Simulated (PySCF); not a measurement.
# A search over the determinants of HgAt⁺

Unrestricted PBE0; Hg def2-SVP with ECP60, At def2-SVP with ECP60; scalar-relativistic core potentials (PySCF 2.14). Outer shells of the fragments: Hg 5d10 6s2; At+ 5d10 6s2 6p4.

Followed along the bond (rough minima from three points):

```json
{"2Ms+1": "1", "unpaired": "none", "⟨S²⟩ at the start": "0.00", "R at minimum (Å)": "2.71", "Te (eV)": "0.00"}
{"2Ms+1": "3", "unpaired": "σ ↑, π ↑", "⟨S²⟩ at the start": "2.00", "R at minimum (Å)": "3.13", "Te (eV)": "0.40"}
{"2Ms+1": "1", "unpaired": "σ ↓, π ↑", "⟨S²⟩ at the start": "1.00", "R at minimum (Å)": "3.12", "Te (eV)": "0.57"}
```

Solutions found at the starting distance of 2.900 Å, counted from the lowest of them; the search is not exhaustive and high or unbound solutions are not listed, so other states can lie among these:

```tsv
2Ms+1	unpaired	term	E (eV)	⟨S²⟩	⟨Lz²⟩	μ (D)
1	none	¹Σ⁺	0.00	0.00	0.00	-3.09
3	σ ↑, π ↑	³Π	0.33	2.00	1.00	0.25
1	σ ↓, π ↑	mixed	0.50	1.00	1.00	-0.05
3	σ ↑↑	³Σ⁺	2.47	2.00	0.00	-3.67
3	π ↑↑	³Σ⁻	2.62	2.00	0.00	5.46
1	π ↑↓	mixed	3.02	1.00	2.01	5.36
1	none	mixed	4.12	0.00	2.00	4.99
3	π ↑↑	mixed	5.86	2.01	2.01	2.33
3	π ↑↑	mixed	5.98	2.01	2.01	2.38
3	σ ↑, δ ↑	³Δ	7.16	2.00	4.00	-4.56
```

A term symbol is given only where ⟨S²⟩ and ⟨Lz²⟩ are close to those of a pure state; real π, δ and φ orbitals otherwise mix terms. A positive dipole points towards At; it is taken about the centre of mass and depends on that origin.

Compare the gap between the two lowest followed solutions at the starting distance with the gap between their minima.

At PBE0 the second solution (triplet, unpaired electrons σ ↑, π ↑) lies +0.33 eV from the first (singlet, closed shell) at 2.900 Å and +0.40 eV at the minima; the two curves relax by different amounts, since their minima lie near 3.13 and 2.71 Å.

Spin–orbit coupling is left out, which matters for elements this heavy, above all for dissociation energies. Counting both spins, an empty level lies below a filled one in some of these solutions, because spin and occupation are held.

The PySCF run behind this (2 atoms in its input) took 7.4 s of wall time on one thread of Intel Xeon 6975P-C (Granite Rapids). The host was shared with other jobs.
